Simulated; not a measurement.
Results of a calculation; reference values are marked as such.
All-electron atom: Bk90+ in [He] 2s2 2p3. Code: a radial shooting solver on a logarithmic mesh with Libxc functionals. Model: scalar-relativistic Kohn-Sham, exchange-only LDA, spin-polarised, spherical densities, point nucleus; open shells are filled with parallel spins first (spin-orbit coupling, left out, can overturn this in heavy ions).

Unscreened Slater integrals over Kohn-Sham orbitals (cm^-1). They are taken over the spin-up orbitals.

F0(2p,2p): 4134400
F2(2p,2p): 1943600
F0(2p,2s): 3958600
G1(2p,2s): 2310100
F0(2p,1s): 5666000
G1(2p,1s): 1073300
F0(2s,2s): 3862800
F0(2s,1s): 5552700
G0(2s,1s): 621500
F0(1s,1s): 1.6872e+07

Derived for the open shells (J is the average intra-shell exchange parameter used in DFT+U). 2p: J = F2/5 = 388700 cm^-1.

The calculation behind this took 0.06 s of wall time on one thread (processor not recorded).
